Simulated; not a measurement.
The same ligand exchange along the group Al, Ga, In.

Computed with an electronic-structure code on PBE0-D4/def2-TZVP structures; ΔE is electronic, products minus reactants. CCSD(T)/CBS adds triple-zeta CCSD(T) − MP2 to the extrapolated MP2 energy (def2 sets, frozen cores). This one scheme is used for every species. Functionals use def2-TZVPP. Elements past krypton have def2 core potentials. For Br, Ga, In outer-core shells are correlated without core-valence functions, which leaves a few kJ/mol of doubt a bond. Scalar relativity is left out up to krypton. Each species was taken in one conformer, which may not be the lowest.

```
                                               reaction  r2SCAN-D4 (eV)  HF/CBS(def2) (eV)  ωB97X-V (eV)  CCSD(T)/CBS(def2) (eV)
`[F][Al]([SH])[Br]` + CH₃OH → `C[O][Al]([F])[SH]` + HBr            0.27               0.27          0.26                    0.29
`[F][Ga]([SH])[Br]` + CH₃OH → `C[O][Ga]([F])[SH]` + HBr            0.75               0.84          0.73                    0.73
`[F][In]([SH])[Br]` + CH₃OH → `C[O][In]([F])[SH]` + HBr            1.14               1.36          1.14                    1.13
```

Largest T1 diagnostic: 0.016, for `C[O][In]([F])[SH]`.

Wall times of runs on species here: PBE0-D4/def2-TZVP vibrational analysis (6 runs), 3.5 s to 2 min each. They ran on 2 to 4 threads of various AMD EPYC, Arm Neoverse and Intel Xeon processors (where recorded), plus one NVIDIA H100 GPU for one of the runs. Some shared hosts and GPUs; development build.
